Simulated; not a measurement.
Reactions of `CO[SiH2]C[SiH3]`.

Calculated with an electronic-structure code (gas phase, PBE0-D4/def2-TZVP geometries, no zero-point term in ΔE). CCSD(T)/CBS adds triple-zeta CCSD(T) − MP2 to the extrapolated MP2 energy (def2 sets, frozen cores). This one scheme is used for every species. DFT in def2-TZVPP. For Br, Ge outer-core shells are correlated without core-valence functions, which leaves a few kJ/mol of doubt a bond. Scalar relativity is left out up to krypton. Each species was taken in one conformer, which may not be the lowest.

| reaction | ωB97M-V (kcal/mol) | ωB97X-V (kcal/mol) | MP2/CBS(def2) (kcal/mol) |
| --- | --- | --- | --- |
| `CO[SiH2]C[SiH3]` + `C=CCO[SiH3]` → `CO[SiH2]O[SiH3]` + `C=CCC[SiH3]` | -36.8 | -36.4 | -39.7 |
| `CO[SiH2]C[SiH3]` + `B[SiH2]O` → `B[SiH2]OC[SiH3]` + `CO[SiH3]` | 29.2 | 27.9 | 31.8 |
| `CO[SiH2]C[SiH3]` + `[NH2][GeH3]` → `CO[SiH2][NH][GeH3]` + `C[SiH3]` | -16.0 | -16.0 | -16.5 |
| `CO[SiH2]C[SiH3]` + `O[SiH](O)Br` → `O[SiH](Br)O[SiH3]` + `CO[SiH2]C` | -23.1 | -23.4 | -24.0 |
| `CO[SiH2]C[SiH3]` + `[OH][GeH3]` → `CO[SiH2][O][GeH3]` + `C[SiH3]` | -27.5 | -27.6 | -27.8 |

Problem. Give the CCSD(T)/CBS values in the same order. (Estimate.)

Solution. The calculation gave: -38.1, 29.9, -16.3, -23.7, -27.8 kcal/mol.

Largest T1 diagnostic: 0.012, for `B[SiH2]OC[SiH3]`.

Wall-clock times of runs on species here: PBE0-D4/def2-TZVP vibrational analysis (10 runs), 11 s to 3.3 min each. They ran on 2 to 4 threads of various AMD EPYC, Arm Neoverse and Intel Xeon processors (where recorded). Some shared hosts; development build.
